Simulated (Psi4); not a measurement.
The Psi4 input:
```
memory 2 GB

molecule mol {
-1 1
  C     0.017882   -0.126888   -1.227557
  C     0.012039   -0.079027   -0.004614
  H     0.100932   -0.678824   -2.129085
  O    -0.035057    0.239289    1.190263
}

set basis def2-tzvp
set reference rhf
set freeze_core true

energy('mp2')
print_variables()
```

Q: Estimate the nuclear repulsion energy that MP2/def2-TZVP (Psi4) returns for this input.

A: 52.1364 Eh

Q: Give the MP2 correlation energy at the level MP2/def2-TZVP.

A: -0.5493 Eh

The nuclear repulsion depends only on the geometry. The correlation energy depends on the basis, and def2-TZVP lacks the diffuse functions that anions usually need.
